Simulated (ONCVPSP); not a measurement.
Building the ONCV potential for thorium (BLYP, fully relativistic).

```json
{
 "Element": "Th (Z = 90)",
 "Generator": "ONCVPSP 4.0.1",
 "Type": "optimised norm-conserving Vanderbilt (ONCV)",
 "Functional": "BLYP",
 "Relativity": "fully relativistic",
 "Frozen core": "[Xe] 4f14 5d10",
 "Valence charge": "12",
 "Reference configuration": "6s2 6p6 6d2 7s1 (charge +1)",
 "Partial waves": "6s+7s: rc 2.35 bohr, ncon 4, nbas 8, qcut 4.9 1/bohr, 2 projectors; 6p: rc 2.40 bohr, ncon 5, nbas 8, qcut 4.5 1/bohr, 1 projector; 6d: rc 2.90 bohr, ncon 4, nbas 7, qcut 3 1/bohr, 2 projectors, debl 2.1 Ha; f scattering state at 0.33 Ha: rc 2.30 bohr, ncon 3, nbas 6, qcut 5.5 1/bohr, 3 projectors, debl 1.1 Ha",
 "Local potential": "polynomial inside 2.05 bohr (lpopt 5, dvloc0 3 Ha)",
 "Core correction": "none"
}
```

Open shells are filled in proportion to 2j + 1.

In the f channel the program set the typed energies aside and used -0.336, 0.764, 1.864 Ha (j = l + 1/2; the other j can differ).

All-electron outer shells of the reference configuration (BLYP, scalar-relativistic, ld1.x):

| shell | level (eV) | outermost node (bohr) | outermost maximum (bohr) |
| --- | --- | --- | --- |
| 6s | -51.76 | 0.81 | 1.40 |
| 6p | -29.12 | 0.92 | 1.67 |
| 7s | -9.39 | 1.81 | 3.40 |
| 6d | -8.49 | 1.12 | 2.40 |

What the tests gave:

* Cutoffs needed: 10 Ha and 30 Ha (the cutoffs (Ha) at which the residual kinetic energy of the hardest occupied pseudo-wave falls to 1 and 0.1 mHa per electron) The cutoffs count occupied waves only; projector 3 of the f channel, the hardest unoccupied one, needs 25 Ha at the loose tolerance.
* Ghost test: no bound ghost flagged; GHOST(+) flagged for p3/2 at 230.2 eV
* Largest excitation error: +6.1 meV (all-electron minus pseudo) for 6s2 6p6 6d1 7s0, out of 4 test configurations

Generation and tests took about 9.3 s on one core of a shared server CPU.
